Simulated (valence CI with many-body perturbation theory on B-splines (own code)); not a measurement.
# Th XLI: magnetic and hyperfine properties of the levels

Calculated by relativistic CI+MBPT: four valence electrons over a frozen Dirac-Fock core [Kr] 4d10, radial functions for each j: 8 s, 8 p, 9 d, 9 f, 6 g, 3 h, 2 i, with the one-electron correlation potential Σ1, the two-electron term Σ2, the three-electron term Σ3, Breit, model QED; selected CI, second order for the rest (own B-spline code, finite nucleus).

The last digits are not significant, and no measured levels were compared; by estimate large intervals hold to a few tenths of a per cent, small ones and those within an open d or f shell to about a per cent. Core correlation moves these levels by up to 7900 cm⁻¹, and in measured spectra 5 to 20 % of such shifts remained as error; rates that hang on mixing are uncertain with them. Only levels of the ground parity were solved; by the run's estimate the other parity begins above the list, which can be wrong where configurations are misplaced.

A/g_I is the dipole constant over the nuclear g factor μ/I (μ in nuclear magnetons, uniformly magnetised nucleus), B/Q the quadrupole constant per barn. Both hold the static response of the core; the bare values leave it out. Large factors of s and p1/2 electrons are usually good to 5 to 10 %; those of open d and f shells near neutrality can be off by tens of per cent, and small factors of p3/2, d and f electrons come from cancelling terms and can be off by a factor of two or in sign, in half-filled shells by more. B is blank for J = 1/2, where it vanishes, and for nearly pure S terms. Energies count from the lowest level. Levels with J = 0 are left out.

Levels are named by their leading jj configuration (3d3/2^4 stands for four electrons in 3d with j = 3/2), which in mixed levels can hold well under half, so a name can repeat and another be missing. Letters in brackets count levels of one name in rising energy.

```csv
Level,E (cm⁻¹),g,A/g_I (MHz),A/g_I bare,B/Q (MHz/b),B/Q bare
(4f5/2^4) J=4,0.0,0.731,11600,11100,-7480,-6850
(4f5/2^4) J=2,44458,0.868,10800,10700,7350,6750
(4f5/2^3 4f7/2) J=5 [a],73378,0.930,8740,8720,-5500,-5060
(4f5/2^3 4f7/2) J=4 [a],102370,0.969,8960,9130,-8270,-7520
(4f5/2^3 4f7/2) J=6 [a],106640,0.988,8240,8410,-1390,-1330
(4f5/2^3 4f7/2) J=1 [a],109010,0.219,21400,19800,1720,1560
(4f5/2^3 4f7/2) J=7,117690,1.006,8180,8410,4370,3890
(4f5/2^3 4f7/2) J=3 [a],120970,0.995,8490,8710,-6040,-5510
(4f5/2^3 4f7/2) J=2 [a],123860,0.744,12000,11600,-4090,-3680
(4f5/2^3 4f7/2) J=8,124660,1.019,8070,8350,10300,9270
(4f5/2^3 4f7/2) J=3 [b],128730,1.034,7240,7480,7780,7100
(4f5/2^3 4f7/2) J=2 [b],135400,1.389,2470,3660,-2660,-2540
(4f5/2^3 4f7/2) J=5 [b],151690,1.086,6840,7260,53.5,-118
(4f5/2^3 4f7/2) J=4 [b],173320,1.171,5510,6130,12700,11500
(4f5/2^2 4f7/2^2) J=6 [a],174990,0.974,7790,7850,-1530,-1400
(4f5/2^2 4f7/2^2) J=7 [a],190580,1.042,7130,7400,1420,1220
(4f5/2^3 4f7/2) J=1 [b],194880,1.492,-1500,-313,3440,3110
(4f5/2^3 4f7/2) J=4 [c],200470,1.122,6110,6600,-1130,-1140
(4f5/2^2 4f7/2^2) J=8 [a],201020,1.069,6950,7310,5890,5220
(4f5/2^2 4f7/2^2) J=4 [a],208450,1.003,8200,8420,-7490,-6770
(4f5/2^2 4f7/2^2) J=2 [a],211830,1.178,4960,5560,5180,4740
(4f5/2^2 4f7/2^2) J=5 [a],212150,1.154,5910,6510,8380,7590
(4f5/2^3 4f7/2) J=6 [b],213100,1.106,6820,7330,8470,7570
(4f5/2^2 4f7/2^2) J=3 [a],215170,0.962,8130,8170,-4910,-4500
(4f5/2^2 4f7/2^2) J=5 [b],216820,1.095,6120,6490,4670,4170
(4f5/2^2 4f7/2^2) J=2 [b],217390,1.138,4660,5060,1120,937
(4f5/2^2 4f7/2^2) J=3 [b],221600,1.204,4810,5490,-601,-579
(4f5/2^2 4f7/2^2) J=1,223970,1.021,8100,8390,-974,-912
(4f5/2^2 4f7/2^2) J=9,231300,1.035,7370,7640,17600,15900
(4f5/2^2 4f7/2^2) J=8 [b],232680,1.009,7730,7930,9200,8410
(4f5/2^2 4f7/2^2) J=2 [c],235980,1.223,4520,5250,1550,1420
(4f5/2^2 4f7/2^2) J=4 [b],236590,1.181,4450,5000,1440,1200
(4f5/2^2 4f7/2^2) J=5 [c],239380,1.059,7480,7870,-2920,-2660
(4f5/2^2 4f7/2^2) J=2 [d],243750,0.805,11800,11600,1130,1100
(4f5/2^2 4f7/2^2) J=6 [b],244110,1.044,7230,7520,449,374
(4f5/2^2 4f7/2^2) J=7 [b],253620,1.054,7370,7720,4920,4460
(4f5/2^2 4f7/2^2) J=3 [c],258480,1.119,5810,6260,6020,5470
(4f5/2^2 4f7/2^2) J=6 [c],260620,1.058,7170,7510,-1780,-1670
```

**Question.** Take the isotope of mass number 229, with I = 5/2, μ = 0.46 μN and Q = 3.11 b. What is the hyperfine structure of (4f5/2^3 4f7/2) J=4 [a]?

**Answer.** From the table A = 1650 MHz, B = -25700 MHz. Shifts from the centre of gravity in MHz: F = 3/2: -33200, F = 5/2: -21500, F = 7/2: -8060, F = 9/2: 4320, F = 11/2: 11900, F = 13/2: 10100.

The run behind this took 3.5 min of wall time on one thread of Intel Xeon 6975P-C (Granite Rapids). The host was shared with other jobs, which can slow a run.
